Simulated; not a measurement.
Born–Oppenheimer molecular dynamics of C₂H₈N₂Si (13 atoms, charge 0, multiplicity 1). It starts at the highest image of a converged band. Of that band: Neighbouring images differ by up to 1.4 eV, so the band resolves the path poorly. A vibrational analysis at the climbing image gives one clearly imaginary mode, 1493i cm⁻¹: a first-order saddle point.

The calculation used RKS PBE/def2-mTZVP.

```yaml
ensemble: NVE (velocity Verlet)
time_step: 0.5 fs
steps_asked: 200
starting_velocities_drawn_for: 100 K
seed: 10800
```

Frames 2.5 fs apart, positions in Å, forces in eV/Å.

Velocities at 25.0 fs (Å/ps):

```
N -0.09 -2.54 -2.44
C 17.12 -5.35 -8.77
N -3.35 6.06 2.30
C -4.97 -4.11 2.26
Si -0.60 0.54 -0.50
H 38.43 1.12 -18.93
H -23.12 12.05 9.44
H -124.95 14.39 84.10
H 15.35 0.39 -7.69
H -4.20 1.49 7.74
H 11.62 2.56 8.94
H 0.41 7.86 1.05
H 6.11 8.95 8.83
```

```xyz
13
Properties=species:S:1:pos:R:3:forces:R:3 time_fs=25.0 energy_less_start_eV=-1.563 T=1198
N -1.971 0.047 0.298 -0.01 -1.07 -1.02
C -0.711 -0.454 -0.210 3.63 0.83 -1.76
N 0.083 0.636 -1.029 0.26 1.99 0.24
C 1.496 0.202 -0.779 -0.31 -0.68 -0.09
Si 0.935 -0.659 0.826 -0.77 0.52 0.66
H -1.663 0.924 0.730 -0.33 0.07 0.35
H -2.665 0.320 -0.432 0.61 -0.37 0.19
H -0.173 -1.066 -1.140 -3.68 -1.12 1.73
H 0.008 1.577 -0.585 -0.15 -0.31 0.07
H 2.169 1.030 -0.730 0.62 0.77 0.20
H 1.868 -0.435 -1.593 -0.03 -0.24 -0.06
H 1.417 -1.987 1.336 0.10 -0.12 -0.01
H 0.948 0.325 2.020 0.07 -0.28 -0.48
13
Properties=species:S:1:pos:R:3:forces:R:3 time_fs=27.5 energy_less_start_eV=-2.248 T=1686
N -1.970 0.039 0.290 1.30 -0.05 0.09
C -0.663 -0.462 -0.232 -1.08 6.94 4.65
N 0.076 0.654 -1.023 0.93 -0.60 -0.41
C 1.484 0.191 -0.773 0.80 0.65 -0.23
Si 0.933 -0.657 0.826 -0.31 0.55 0.86
H -1.585 0.923 0.691 -1.11 -0.39 0.23
H -2.697 0.337 -0.402 0.98 -0.50 0.00
H -0.568 -1.096 -0.930 -0.87 -5.90 -5.06
H 0.038 1.575 -0.597 -0.53 0.32 0.54
H 2.172 1.050 -0.705 0.02 -0.13 0.10
H 1.895 -0.436 -1.574 -0.19 -0.24 -0.15
H 1.421 -1.972 1.339 0.12 -0.24 0.04
H 0.964 0.337 2.025 -0.07 -0.42 -0.65
13
Properties=species:S:1:pos:R:3:forces:R:3 time_fs=30.0 energy_less_start_eV=-2.587 T=1913
N -1.964 0.030 0.283 2.49 0.36 1.69
C -0.619 -0.445 -0.241 -4.44 -0.38 -1.57
N 0.072 0.670 -1.019 1.05 -2.04 -0.78
C 1.476 0.183 -0.769 1.72 1.48 -0.35
Si 0.930 -0.654 0.827 0.06 -0.17 0.55
H -1.570 0.905 0.668 -1.27 0.20 0.64
H -2.678 0.325 -0.376 0.22 -0.24 -0.96
H -1.027 -1.368 -0.901 1.77 1.65 0.72
H 0.038 1.588 -0.581 -0.69 0.12 0.48
H 2.179 1.064 -0.675 -0.39 -0.74 -0.06
H 1.910 -0.451 -1.562 -0.39 0.00 -0.03
H 1.432 -1.971 1.343 0.02 -0.12 -0.03
H 0.977 0.326 1.994 -0.15 -0.13 -0.31
13
Properties=species:S:1:pos:R:3:forces:R:3 time_fs=32.5 energy_less_start_eV=-1.099 T=875
N -1.948 0.023 0.283 2.17 0.04 1.22
C -0.596 -0.425 -0.254 -5.88 -1.13 -1.08
N 0.073 0.678 -1.018 0.87 -1.57 -0.12
C 1.475 0.182 -0.767 1.53 1.13 -0.31
Si 0.927 -0.651 0.830 0.20 -1.15 -0.21
H -1.627 0.899 0.684 -0.77 0.83 0.89
H -2.642 0.298 -0.402 0.05 -0.25 -0.88
H -1.398 -1.598 -0.876 3.02 2.40 0.61
H -0.001 1.604 -0.538 -0.51 -0.71 -0.19
H 2.166 1.039 -0.647 0.02 -0.23 -0.14
H 1.903 -0.466 -1.554 -0.42 0.13 -0.03
H 1.444 -1.977 1.346 -0.10 0.08 -0.10
H 0.981 0.309 1.945 -0.17 0.43 0.35
13
Properties=species:S:1:pos:R:3:forces:R:3 time_fs=35.0 energy_less_start_eV=-0.581 T=509
N -1.923 0.017 0.287 0.63 1.04 0.05
C -0.601 -0.410 -0.272 -4.86 -0.74 0.16
N 0.078 0.679 -1.017 0.53 -1.46 0.19
C 1.482 0.186 -0.766 0.48 0.30 -0.07
Si 0.925 -0.651 0.832 0.06 -1.50 -0.82
H -1.733 0.934 0.746 -0.39 -0.18 0.16
H -2.599 0.256 -0.474 0.63 -0.38 0.42
H -1.595 -1.687 -0.813 2.83 1.94 0.16
H -0.071 1.583 -0.505 -0.17 -0.63 -0.47
H 2.157 1.004 -0.628 0.79 0.76 -0.14
H 1.871 -0.475 -1.547 -0.21 0.05 -0.22
H 1.450 -1.979 1.344 -0.13 0.15 -0.09
H 0.974 0.315 1.916 -0.18 0.65 0.65
13
Properties=species:S:1:pos:R:3:forces:R:3 time_fs=37.5 energy_less_start_eV=-0.717 T=605
N -1.895 0.015 0.292 -0.95 1.90 0.03
C -0.630 -0.400 -0.290 -2.92 -1.42 1.09
N 0.085 0.673 -1.016 0.18 -1.76 -0.25
C 1.492 0.193 -0.765 0.25 0.53 0.29
Si 0.923 -0.653 0.832 -0.25 -0.83 -0.77
H -1.859 0.958 0.818 0.26 -1.19 -0.67
H -2.524 0.193 -0.525 0.12 -0.05 0.92
H -1.620 -1.658 -0.740 2.94 1.94 -0.11
H -0.151 1.528 -0.497 0.10 0.26 -0.20
H 2.189 1.006 -0.618 0.44 0.42 -0.31
H 1.827 -0.480 -1.554 0.06 0.02 -0.28
H 1.450 -1.972 1.336 -0.05 0.02 0.03
H 0.957 0.357 1.923 -0.17 0.17 0.22
13
Properties=species:S:1:pos:R:3:forces:R:3 time_fs=40.0 energy_less_start_eV=-1.403 T=1088
N -1.871 0.021 0.297 -2.22 1.69 0.83
C -0.674 -0.397 -0.302 -0.56 -2.96 1.63
N 0.092 0.660 -1.016 -0.29 -1.26 -0.80
C 1.503 0.202 -0.763 0.53 0.89 0.34
Si 0.920 -0.658 0.831 -0.55 0.13 -0.46
H -1.971 0.919 0.855 0.87 -0.75 -0.55
H -2.447 0.128 -0.528 -1.32 0.41 0.17
H -1.467 -1.512 -0.675 3.31 2.17 -0.51
H -0.225 1.485 -0.502 0.49 0.55 -0.08
H 2.244 1.031 -0.626 -0.47 -0.48 -0.47
H 1.786 -0.483 -1.575 0.23 0.21 0.02
H 1.446 -1.965 1.331 0.09 -0.17 0.19
H 0.930 0.409 1.942 -0.12 -0.44 -0.31
13
Properties=species:S:1:pos:R:3:forces:R:3 time_fs=42.5 energy_less_start_eV=-2.097 T=1558
N -1.857 0.033 0.306 -3.38 0.01 -0.26
C -0.720 -0.407 -0.305 4.77 2.27 4.05
N 0.099 0.642 -1.020 -0.88 -0.13 -0.76
C 1.516 0.215 -0.760 0.10 0.28 0.05
Si 0.916 -0.662 0.829 -0.58 0.64 -0.20
H -2.034 0.841 0.865 0.86 1.00 0.68
H -2.443 0.085 -0.516 -1.69 0.45 0.18
H -1.131 -1.254 -0.646 -0.15 -3.61 -3.19
H -0.268 1.470 -0.514 1.02 0.09 -0.31
H 2.276 1.032 -0.660 -0.58 -0.43 -0.34
H 1.759 -0.473 -1.595 0.38 0.29 0.32
H 1.449 -1.966 1.336 0.17 -0.17 0.25
H 0.896 0.435 1.944 -0.04 -0.70 -0.48
13
Properties=species:S:1:pos:R:3:forces:R:3 time_fs=45.0 energy_less_start_eV=-2.423 T=1786
N -1.857 0.046 0.312 -4.58 -1.36 -2.24
C -0.743 -0.403 -0.287 5.72 2.53 3.47
N 0.102 0.624 -1.026 -0.76 0.83 -0.29
C 1.530 0.229 -0.756 -0.99 -0.87 -0.19
Si 0.911 -0.665 0.826 -0.35 0.57 -0.13
H -2.045 0.815 0.910 0.92 0.97 0.81
H -2.532 0.069 -0.488 -0.46 0.36 1.18
H -0.795 -1.239 -0.828 -1.18 -3.39 -2.49
H -0.253 1.465 -0.542 1.00 0.29 -0.27
H 2.277 1.012 -0.714 0.09 0.48 -0.03
H 1.755 -0.448 -1.598 0.49 0.01 0.25
H 1.460 -1.976 1.356 0.05 0.07 0.15
H 0.860 0.423 1.919 0.04 -0.50 -0.23
13
Properties=species:S:1:pos:R:3:forces:R:3 time_fs=47.5 energy_less_start_eV=-1.816 T=1378
N -1.876 0.053 0.311 -4.25 -0.06 -0.77
C -0.736 -0.384 -0.251 5.52 -3.08 -1.87
N 0.101 0.608 -1.034 -0.34 1.15 -0.14
C 1.539 0.239 -0.753 -1.36 -1.25 -0.20
Si 0.905 -0.667 0.823 -0.16 0.02 -0.45
H -2.001 0.836 0.995 0.96 -0.93 -0.64
H -2.651 0.075 -0.396 0.41 0.30 0.89
H -0.557 -1.456 -1.155 -1.85 2.39 2.65
H -0.181 1.479 -0.586 0.48 0.69 -0.01
H 2.280 1.018 -0.770 0.17 0.79 0.23
H 1.779 -0.424 -1.587 0.47 -0.42 -0.02
H 1.474 -1.982 1.385 -0.15 0.33 -0.05
H 0.827 0.382 1.883 0.09 0.08 0.36
13
Properties=species:S:1:pos:R:3:forces:R:3 time_fs=50.0 energy_less_start_eV=-1.100 T=874
N -1.912 0.060 0.306 -0.61 -0.13 0.71
C -0.702 -0.378 -0.223 2.72 -1.67 -2.16
N 0.100 0.598 -1.042 0.04 1.64 0.31
C 1.542 0.244 -0.751 -0.37 -0.72 -0.55
Si 0.899 -0.669 0.819 0.22 -0.35 -0.57
H -1.904 0.810 1.048 0.32 -1.15 -0.91
H -2.752 0.098 -0.257 -0.03 0.14 -0.44
H -0.424 -1.549 -1.344 -1.66 1.83 2.63
H -0.080 1.528 -0.632 -0.06 0.01 -0.12
H 2.289 1.065 -0.812 -0.63 -0.06 0.44
H 1.831 -0.422 -1.575 0.24 -0.41 0.07
H 1.479 -1.969 1.411 -0.26 0.35 -0.19
H 0.798 0.345 1.867 0.06 0.52 0.77
13
Properties=species:S:1:pos:R:3:forces:R:3 time_fs=52.5 energy_less_start_eV=-0.897 T=731
N -1.952 0.066 0.303 2.26 -1.42 0.14
C -0.655 -0.381 -0.206 -0.60 -1.01 -2.95
N 0.098 0.595 -1.049 0.68 2.07 0.40
C 1.543 0.244 -0.752 0.32 -0.61 -0.95
Si 0.893 -0.671 0.814 0.70 0.22 0.12
H -1.787 0.724 1.055 -0.32 0.11 0.28
H -2.852 0.129 -0.139 0.03 -0.02 -0.84
H -0.390 -1.531 -1.373 -1.47 1.64 2.71
H 0.017 1.577 -0.684 -0.57 -0.77 -0.11
H 2.263 1.110 -0.828 -0.79 -0.55 0.55
H 1.896 -0.443 -1.558 -0.12 -0.03 0.35
H 1.470 -1.937 1.425 -0.20 0.05 -0.18
H 0.773 0.336 1.894 0.09 0.32 0.48
```

Of the whole run (100 fs, mean temperature of the second half 1163 K): The conserved energy stayed within 2 meV per atom of its start (net change -1.1 meV per atom), so there is no drift, though single steps change it by up to 31 meV in the whole system, a sign of fast motions only just resolved. The system heated up, since it started high on the potential surface and ran downhill. A run of 0.1 ps of so small a system gives no equilibrium averages. The orbitals stay closed-shell, which can raise the energy where a bond breaks towards radicals; this wasn't checked here.

Time of the run: 7.9 min on 2 threads of Arm Neoverse V2, on a shared host, peak memory 0.17 GiB.
